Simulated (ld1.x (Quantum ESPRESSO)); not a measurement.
## Pseudopotential generation for Po (Z = 84): TM, LDA (PZ), scalar-relativistic.

ld1.x (Quantum ESPRESSO) 7.5 input, shortened:

```
&input
   title='Po', zed=84., rel=1, dft='PZ', iswitch=3,
   config='[Xe] 4f14 5d10 6s2 6p3'
 /
 &inputp
   pseudotype=2, tm=.true., lloc=1,
   nlcc=.true., new_core_ps=.true.
 /
3
5S  1  0   2.00   0.00  1.10  1.10  0.0
5D  3  2  10.00   0.00  1.50  1.50  0.0
5P  2  1   6.00   0.00  1.50  1.50  0.0
 &test
   configts(1)='5s2 5p6 5d10 6s2 6p3'
 /
```

Occupied shells without a wave of their own: 6p, 6s. They enter only through the test configuration that unscreens the potential, and ld1.x also counts them in the model core charge.

All-electron outer shells of the reference configuration (LDA (PZ), scalar-relativistic, ld1.x):

| shell | level (eV) | outermost node (bohr) | outermost maximum (bohr) |
| --- | --- | --- | --- |
| 4f | -182.13 | – | 0.34 |
| 5s | -180.74 | 0.43 | 0.76 |
| 5p | -114.88 | 0.47 | 0.83 |
| 5d | -41.90 | 0.50 | 0.99 |
| 6s | -25.31 | 0.96 | 1.77 |
| 6p | -13.22 | 1.10 | 2.24 |
| 5f | -0.95 | 0.56 | 11.96 |

Problem. Does the generator finish with these settings?

Solution. No. ld1.x (Quantum ESPRESSO) 7.5 stopped with "run_pseudo: Errors in PS-KS equation": the pseudo-atom solver did not find the valence states with the expected number of nodes, which is the usual sign of a ghost state. Before that it printed "Warning: n=2, l=0 expected 1 nodes, found 2".

Cost: the run behind this lasted 0.73 s of wall time on one thread (processor not recorded).
